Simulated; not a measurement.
Nudged elastic band run: ClH5OSSn

input.yaml

```yaml
crystal:
  periodic: [false, false, false]
  atoms:
    - { symbol: Sn, position_ang: [-0.158981, 0.268497, -0.094247] }
    - { symbol: O, position_ang: [-0.104132, -0.066939, 1.877684] }
    - { symbol: H, position_ang: [-0.969926, 0.027501, 2.300931] }
    - { symbol: H, position_ang: [1.454263, 0.152578, -0.621385] }
    - { symbol: H, position_ang: [-1.028609, 1.71764, -0.39165] }
    - { symbol: Cl, position_ang: [-1.458511, -1.470898, -1.05805] }
    - { symbol: S, position_ang: [1.492024, -3.05965, 1.522721] }
    - { symbol: H, position_ang: [0.371202, -3.462996, 0.88216] }
    - { symbol: H, position_ang: [0.86087, -1.977334, 2.046832] }
basis:
  gaussian: { orbitals: def2-SVP }
hamiltonian:
  xc: b3lyp
neb:
  order_check: false
  images: 7
  f_tol: 0.05
  max_iterations: 60
  final_atoms:
    - { symbol: Sn, position_ang: [-0.03605431, -0.63299168, -0.27963563] }
    - { symbol: O, position_ang: [0.5638937, 0.13350976, 2.3456337] }
    - { symbol: H, position_ang: [-0.18260331, 0.38881355, 2.90643957] }
    - { symbol: H, position_ang: [1.28793579, 0.41531857, -0.4960764] }
    - { symbol: H, position_ang: [-1.5375039, -0.07787839, 0.32296492] }
    - { symbol: Cl, position_ang: [-0.62718952, -1.31517232, -2.50108304] }
    - { symbol: S, position_ang: [0.73813749, -2.69637495, 0.8233382] }
    - { symbol: H, position_ang: [-0.47854743, -3.28826083, 0.77254833] }
    - { symbol: H, position_ang: [0.73013148, -0.79856472, 2.57086634] }
  initial_path:
    images:
      - { positions_ang: [[-0.158981, 0.268497, -0.094247], [-0.104132, -0.066939, 1.877684], [-0.969926, 0.027501, 2.300931], [1.454263, 0.152578, -0.621385], [-1.028609, 1.71764, -0.39165], [-1.458511, -1.470898, -1.05805], [1.492024, -3.05965, 1.522721], [0.371202, -3.462996, 0.88216], [0.86087, -1.977334, 2.046832]] }
      - { positions_ang: [[-0.12135783, 0.20255308, -0.06907415], [-0.07451735, -0.05290459, 1.9873329], [-0.95028182, -0.05336727, 2.39080646], [1.49732402, 0.11726924, -0.61331419], [-0.98044081, 1.64498453, -0.43255395], [-1.38096279, -1.59275508, -0.99304915], [1.3748711, -2.89257048, 1.35309365], [0.31383402, -3.45334022, 0.78763339], [0.77973144, -1.79147021, 2.05412104]] }
      - { positions_ang: [[-0.08373465, 0.13660916, -0.04390129], [-0.04490269, -0.03887018, 2.09698179], [-0.93063763, -0.13423555, 2.48068192], [1.54038504, 0.08196048, -0.60524338], [-0.93227261, 1.57232907, -0.4734579], [-1.30341457, -1.71461215, -0.9280483], [1.25771821, -2.72549097, 1.1834663], [0.25646604, -3.44368444, 0.69310677], [0.69859288, -1.60560642, 2.06141008]] }
      - { positions_ang: [[-0.04611148, 0.07066524, -0.01872844], [-0.01528804, -0.02483577, 2.20663069], [-0.91099345, -0.21510382, 2.57055739], [1.58344606, 0.04665171, -0.59717257], [-0.88410442, 1.4996736, -0.51436185], [-1.22586636, -1.83646923, -0.86304745], [1.14056531, -2.55841145, 1.01383895], [0.19909806, -3.43402865, 0.59858016], [0.61745432, -1.41974263, 2.06869912]] }
      - { positions_ang: [[-0.0084883, 0.00472132, 0.00644441], [0.01432661, -0.01080136, 2.31627959], [-0.89134927, -0.2959721, 2.66043285], [1.62650708, 0.01134295, -0.58910176], [-0.83593623, 1.42701813, -0.55526579], [-1.14831815, -1.9583263, -0.79804659], [1.02341241, -2.39133194, 0.8442116], [0.14173008, -3.42437287, 0.50405354], [0.53631576, -1.23387884, 2.07598817]] }
      - { positions_ang: [[-0.0153798, -0.15470693, -0.0650756], [0.15171839, 0.02527642, 2.32361811], [-0.71416278, -0.12477568, 2.72193453], [1.54186426, 0.11233686, -0.56584542], [-1.01132814, 1.050794, -0.33570812], [-1.01803599, -1.79753781, -1.2238057], [0.95209368, -2.46759269, 0.83899325], [-0.0133393, -3.39034486, 0.57117724], [0.58476969, -1.12505031, 2.19970771]] }
      - { positions_ang: [[-0.02227131, -0.31413518, -0.13659561], [0.28911016, 0.0613542, 2.33095664], [-0.53697629, 0.04642073, 2.78343621], [1.45722144, 0.21333076, -0.54258908], [-1.18672006, 0.67456987, -0.11615044], [-0.88775383, -1.63674931, -1.64956482], [0.88077495, -2.54385344, 0.8337749], [-0.16840868, -3.35631685, 0.63830094], [0.63322362, -1.01622178, 2.32342725]] }
      - { positions_ang: [[-0.02916281, -0.47356343, -0.20811562], [0.42650193, 0.09743198, 2.33829517], [-0.3597898, 0.21761714, 2.84493789], [1.37257862, 0.31432466, -0.51933274], [-1.36211198, 0.29834574, 0.10340724], [-0.75747168, -1.47596081, -2.07532393], [0.80945622, -2.62011419, 0.82855655], [-0.32347806, -3.32228884, 0.70542463], [0.68167755, -0.90739325, 2.4471468]] }
      - { positions_ang: [[-0.03605431, -0.63299168, -0.27963563], [0.5638937, 0.13350976, 2.3456337], [-0.18260331, 0.38881355, 2.90643957], [1.28793579, 0.41531857, -0.4960764], [-1.5375039, -0.07787839, 0.32296492], [-0.62718952, -1.31517232, -2.50108304], [0.73813749, -2.69637495, 0.8233382], [-0.47854743, -3.28826083, 0.77254833], [0.73013148, -0.79856472, 2.57086634]] }
```

Run as:

```bash
$ dft run input.yaml --threads 2 --pin off --max-ram 3072MiB --backend cpu --events-out ev --progress --plain --runs-dir out
```

Output, in part (warnings, iteration lines, the closing report on the highest movable image, with atoms numbered from 0):

```
NEB end point (image 0): max|allowed force component| = 2.017e-2 eV/Å (the criterion of neb.relax_end_points is 1.000e-2)
NEB end point (image 8): max|allowed force component| = 8.540e-3 eV/Å (the criterion of neb.relax_end_points is 1.000e-2)
NEB iter   1: max|band force component| = 3.329e0 eV/Å  barrier→ = 2.5089 eV  barrier← = 3.0382 eV  Δτ_max = 0.2000 Å  (223 SCF iters)
NEB iter   2: max|band force component| = 1.851e0 eV/Å  barrier→ = 1.5360 eV  barrier← = 2.0653 eV  Δτ_max = 0.2000 Å  (196 SCF iters)
NEB iter   3: max|band force component| = 1.581e0 eV/Å  barrier→ = 0.9617 eV  barrier← = 1.4910 eV  Δτ_max = 0.2000 Å  (193 SCF iters)
NEB iter   4: max|band force component| = 2.160e0 eV/Å  barrier→ = 0.6987 eV  barrier← = 1.2280 eV  Δτ_max = 0.1010 Å  (188 SCF iters)
NEB iter   5: max|band force component| = 5.785e-1 eV/Å  barrier→ = 0.6690 eV  barrier← = 1.1983 eV  Δτ_max = 0.1974 Å  (187 SCF iters)
NEB iter   6: max|band force component| = 1.460e0 eV/Å  barrier→ = 0.5501 eV  barrier← = 1.0794 eV  Δτ_max = 0.0999 Å  (190 SCF iters)
NEB iter   7: max|band force component| = 5.478e-1 eV/Å  barrier→ = 0.4937 eV  barrier← = 1.0230 eV  Δτ_max = 0.1131 Å  (187 SCF iters)
NEB iter   8: max|band force component| = 5.152e-1 eV/Å  barrier→ = 0.4525 eV  barrier← = 0.9818 eV  Δτ_max = 0.0689 Å  (188 SCF iters)
NEB iter   9: max|band force component| = 7.155e-1 eV/Å  barrier→ = 0.4309 eV  barrier← = 0.9602 eV  CI = image 3  Δτ_max = 0.2000 Å  (189 SCF iters)
NEB iter  10: max|band force component| = 7.010e-1 eV/Å  barrier→ = 0.5866 eV  barrier← = 1.1159 eV  CI = image 3  Δτ_max = 0.1966 Å  (190 SCF iters)
NEB iter  11: max|band force component| = 3.448e-1 eV/Å  barrier→ = 0.5689 eV  barrier← = 1.0982 eV  CI = image 3  Δτ_max = 0.0544 Å  (189 SCF iters)
NEB iter  12: max|band force component| = 1.918e-1 eV/Å  barrier→ = 0.5623 eV  barrier← = 1.0916 eV  CI = image 3  Δτ_max = 0.1990 Å  (190 SCF iters)
NEB iter  13: max|band force component| = 2.614e-1 eV/Å  barrier→ = 0.5582 eV  barrier← = 1.0875 eV  CI = image 3  Δτ_max = 0.0993 Å  (184 SCF iters)
NEB iter  14: max|band force component| = 6.020e-2 eV/Å  barrier→ = 0.5565 eV  barrier← = 1.0858 eV  CI = image 3  Δτ_max = 0.1099 Å  (176 SCF iters)
NEB iter  15: max|band force component| = 7.209e-2 eV/Å  barrier→ = 0.5550 eV  barrier← = 1.0843 eV  CI = image 3  Δτ_max = 0.0328 Å  (186 SCF iters)
NEB iter  16: max|band force component| = 7.748e-2 eV/Å  barrier→ = 0.5543 eV  barrier← = 1.0836 eV  CI = image 3  Δτ_max = 0.0164 Å  (188 SCF iters)
NEB iter  17: max|band force component| = 8.128e-2 eV/Å  barrier→ = 0.5541 eV  barrier← = 1.0834 eV  CI = image 3  Δτ_max = 0.0082 Å  (184 SCF iters)
NEB iter  18: max|band force component| = 7.124e-2 eV/Å  barrier→ = 0.5539 eV  barrier← = 1.0832 eV  CI = image 3  Δτ_max = 0.0082 Å  (160 SCF iters)
NEB iter  19: max|band force component| = 5.080e-2 eV/Å  barrier→ = 0.5539 eV  barrier← = 1.0832 eV  CI = image 3  Δτ_max = 0.0082 Å  (158 SCF iters)
NEB iter  20: max|band force component| = 3.131e-2 eV/Å  barrier→ = 0.5539 eV  barrier← = 1.0832 eV  CI = image 3  Δτ_max = 0.0000 Å  (319 SCF iters)
Total energy: -31312.38709491 eV, -1150.7090014396 hartree
Atom 0 at     0.066794    -0.176958    -0.077960 Å, force     0.002452    -0.000600     0.005703 eV/Å
Atom 1 at     0.017818    -0.238690     2.061335 Å, force    -0.002255     0.000894    -0.007433 eV/Å
Atom 2 at    -0.801531    -0.008477     2.529040 Å, force     0.000754    -0.001000     0.001709 eV/Å
Atom 3 at     1.618594     0.190012    -0.699328 Å, force     0.000840     0.000569    -0.001439 eV/Å
Atom 4 at    -0.982770     1.196861    -0.094015 Å, force    -0.001211     0.000740    -0.001118 eV/Å
Atom 5 at    -1.299329    -1.672194    -1.350277 Å, force    -0.001031     0.000462    -0.000428 eV/Å
Atom 6 at     1.226788    -2.511649     1.142027 Å, force     0.002695     0.003444     0.000723 eV/Å
Atom 7 at     0.109539    -3.237405     0.908045 Å, force    -0.003425    -0.002159    -0.000341 eV/Å
Atom 8 at     0.502298    -1.413101     2.046130 Å, force     0.001181    -0.002349     0.002622 eV/Å
Dipole moment:    -0.187855     0.403661     0.342637 e Å
```

The run converged. A vibrational analysis at the climbing image gives one clearly imaginary mode, 981i cm⁻¹: a first-order saddle point. The orbitals stay closed-shell, which can raise the energy where a bond breaks towards radicals; this wasn't checked here.

Final band (atoms are numbered from 1 in the order of the input):

| image | path coordinate (Å) | energy (eV) | Sn1–O2 (Å) | S7–H9 (Å) | Sn1–S7 (Å) |
| --- | --- | --- | --- | --- | --- |
| 0 | 0.00 | 0.00 | 2.00 | 1.36 | 4.05 |
| 1 | 0.51 | 0.04 | 2.01 | 1.36 | 3.65 |
| 2 | 1.03 | 0.23 | 2.04 | 1.39 | 3.21 |
| 3 | 1.54 | 0.55 | 2.14 | 1.60 | 2.88 |
| 4 | 2.19 | 0.04 | 2.40 | 2.08 | 2.60 |
| 5 | 2.83 | -0.23 | 2.69 | 2.30 | 2.50 |
| 6 | 3.48 | -0.40 | 2.86 | 2.42 | 2.47 |
| 7 | 4.12 | -0.50 | 2.82 | 2.52 | 2.46 |
| 8 | 4.77 | -0.53 | 2.80 | 2.58 | 2.46 |

The run took 6.9 min on 2 threads of Arm Neoverse V1 (shared host), peak memory 0.28 GiB.
